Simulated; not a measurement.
Species: a nucleus of charge 94.2 with 92 electrons. Configuration: [Rn] 5f6.

All-electron calculation, Dirac Kohn-Sham, PBE, spin-unpolarised, spherical densities, point nucleus; open shells are shared between the two j in proportion to 2j + 1. Program: a radial shooting solver on a logarithmic mesh with Libxc functionals.

Energy parts (eV):
total: -812414.79
kinetic: 1010956.49
electron-nucleus: -2110341.36
Hartree: 300578.71
exchange-correlation: -13608.63

Orbitals (lengths in bohr, moments of r in powers of bohr):
| orbital | occ. | eigenvalue (eV) | <r^4> | <r^2> | <1/r> | <r> |
|---|---|---|---|---|---|---|
| 1s1/2 | 2 | -122760.3 | 1.719e-07 | 0.0002441 | 128.6 | 0.01316 |
| 2s1/2 | 2 | -23143.82 | 0.00002306 | 0.003584 | 32.65 | 0.05444 |
| 2p1/2 | 2 | -22325.97 | 0.00001312 | 0.002459 | 32.51 | 0.04396 |
| 2p3/2 | 4 | -18015.00 | 0.00002581 | 0.003622 | 23.42 | 0.05450 |
| 3s1/2 | 2 | -5896.777 | 0.0008198 | 0.02321 | 11.84 | 0.1419 |
| 3p1/2 | 2 | -5526.623 | 0.0006932 | 0.02082 | 11.72 | 0.1332 |
| 3p3/2 | 4 | -4526.996 | 0.001134 | 0.02691 | 9.313 | 0.1521 |
| 3d3/2 | 4 | -3949.605 | 0.0007133 | 0.02013 | 9.217 | 0.1310 |
| 3d5/2 | 6 | -3749.688 | 0.0008200 | 0.02174 | 8.744 | 0.1365 |
| 4s1/2 | 2 | -1533.740 | 0.01644 | 0.1071 | 5.073 | 0.3078 |
| 4p1/2 | 2 | -1366.088 | 0.01666 | 0.1066 | 4.956 | 0.3058 |
| 4p3/2 | 4 | -1102.363 | 0.02598 | 0.1336 | 4.130 | 0.3429 |
| 4d3/2 | 4 | -838.0822 | 0.02688 | 0.1322 | 3.952 | 0.3387 |
| 4d5/2 | 6 | -789.9956 | 0.03034 | 0.1406 | 3.786 | 0.3496 |
| 4f5/2 | 6 | -442.2855 | 0.03105 | 0.1324 | 3.528 | 0.3366 |
| 4f7/2 | 8 | -429.4977 | 0.03291 | 0.1365 | 3.466 | 0.3420 |
| 5s1/2 | 2 | -354.7647 | 0.2885 | 0.4538 | 2.266 | 0.6371 |
| 5p1/2 | 2 | -288.6282 | 0.3436 | 0.4909 | 2.152 | 0.6611 |
| 5p3/2 | 4 | -224.4594 | 0.5416 | 0.6158 | 1.842 | 0.7407 |
| 5d3/2 | 4 | -128.1233 | 0.9001 | 0.7718 | 1.620 | 0.8242 |
| 5d5/2 | 6 | -118.5879 | 1.032 | 0.8255 | 1.557 | 0.8523 |
| 6s1/2 | 2 | -64.9860 | 7.090 | 2.221 | 0.9476 | 1.410 |
| 6p1/2 | 2 | -45.8876 | 11.55 | 2.790 | 0.8373 | 1.576 |
| 6p3/2 | 4 | -35.6797 | 20.59 | 3.713 | 0.7081 | 1.817 |
| 5f5/2 | 2.57143 | -18.3190 | 10.73 | 2.199 | 1.009 | 1.334 |
| 5f7/2 | 3.42857 | -17.2378 | 12.51 | 2.356 | 0.9789 | 1.377 |

The highest occupied level is 5f7/2 at -17.238 eV. The density falls to 0.001 e/bohr^3 at r = 3.71 bohr. Summed over all electrons, <r^2> = 55.65 bohr^2, which gives a Langevin (diamagnetic) susceptibility term of -44.1 x 10^-6 cm^3/mol.

Time and hardware: the run behind this took 0.3 s of wall time on one thread (processor not recorded).
